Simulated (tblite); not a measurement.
Compound: C6H9OS (doublet state).
Z-matrix (Å and degrees, GFN2-xTB geometry), rows numbered from 1:
```
C 
C   1  1.2931
C   2  1.4463  1  144.11
C   3  1.5334  2  115.51  1   114.63
S   4  1.8637  3   91.75  2  -143.72
O   5  1.4594  4  109.42  3   123.58
C   3  1.5550  2  116.43  1     3.66
C   7  1.5070  3  117.12  2   -96.75
H   1  1.0926  2  124.44  3     1.99
H   1  1.0805  2  121.77  3  -178.68
H   3  1.0952  2  109.68  1  -120.42
H   4  1.0867  3  112.82  2   -32.38
H   4  1.0858  3  116.57  2    97.36
H   7  1.0899  3  111.25  2    34.30
H   8  1.0882  7  110.31  3  -173.91
H   8  1.0886  7  110.60  3   -53.85
H   8  1.0894  7  110.44  3    66.26
```

Calculated harmonic vibrations of the isolated species, GFN2-xTB (tblite), most abundant isotopes, no scaling. Errors from tens to a few hundred cm⁻¹ against measured bands are possible. One conformer, not necessarily the lowest. Open shells enter through the occupations alone, without spin polarisation, and single modes of such species can be off by tens of per cent.

Harmonic wavenumbers (cm⁻¹): 50.0, 97.5, 122.5, 180.0, 217.2, 238.7, 273.6, 332.6, 404.1, 422.3, 444.0, 562.0, 668.5, 693.3, 810.5, 856.6, 877.0, 932.2, 974.9, 995.7, 1018.6, 1069.5, 1092.8, 1111.8, 1129.3, 1141.5, 1161.4, 1217.5, 1261.9, 1287.4, 1379.2, 1404.9, 1432.8, 1485.8, 1487.5, 1812.3, 2854.6, 2924.9, 2989.4, 3015.9, 3028.3, 3031.1, 3032.9, 3037.5, 3044.6.

A = 2832, B = 1247, C = 1039 MHz; mass 129.037 u (most abundant isotopes); point group C1, symmetry number 1; spin multiplicity 2.

Q: What is the zero-point energy?

A: ½Σν̃ = 28803 cm⁻¹ = 344.56 kJ/mol.

Q: Give the ideal-gas entropy at 200 K and 1 bar in the rigid-rotor, harmonic-oscillator model (classical rotation).

A: Translation 161.17, rotation 115.78, vibration 68.87, spin (R ln 2) 5.76: S = 351.6 J/(mol K).

Q: And Cp and H(200 K) − H(0)?

A: Cp = 111.85 J/(mol K), of which vibrations give 78.59 (their classical limit is 45 R = 374.2); H(200 K) − H(0) = 14.42 kJ/mol without the zero-point energy, 7.77 from vibrations.

Q: How do the functions run with temperature in this model?

A: 
```
 T (K)  S (J/(mol K))  Cp (J/(mol K))  H − H(0) (kJ/mol)  G − H(0) (kJ/mol)  ln q(vib)
   150          322.2            93.4               9.29             -39.03       2.45
   250          378.5           130.6              20.48             -74.15       4.78
298.15          403.1           149.1              27.22             -92.98       5.91
   400          452.3           186.6              44.35            -136.57       8.29
   600          539.5           243.6              87.74            -235.95      12.90
   900          649.3           297.3             169.57            -414.84      19.42
```

q(vib) and H(0) count from the zero-point level.

Q: Blend soft modes into free rotors: weight 1/[1 + (100 cm⁻¹/ν̃)⁴] for the oscillator and the rest for a rotor with moment μB/(μ + B), μ = h/(8π²ν), B = 10⁻⁴⁴ kg m². What vibrational entropy results?

A: 65.10 J/(mol K) in place of 68.87, which changes −T·S at 200 K by +0.75 kJ/mol.

Q: Which modes carry the vibrational entropy at 200 K?

A: 50.0 cm⁻¹: 16.86; 97.5 cm⁻¹: 11.43; 122.5 cm⁻¹: 9.63; 180.0 cm⁻¹: 6.72; 217.2 cm⁻¹: 5.40; 238.7 cm⁻¹: 4.77 J/(mol K); the other 39 give 14.05 together.

Hindered rotation and anharmonicity are outside this model. Other conformers, if any are populated, would add a mixing term that is left out. The structure is chiral; the term R ln 2 for an equal mix with its mirror image is left out.

Cost: the GFN2-xTB harmonic vibrations run behind this (17 atoms in its input) took 0.48 s (wall time) on one thread of Arm Neoverse V2, with a peak memory of 0.18 GiB. The host was shared with other jobs.
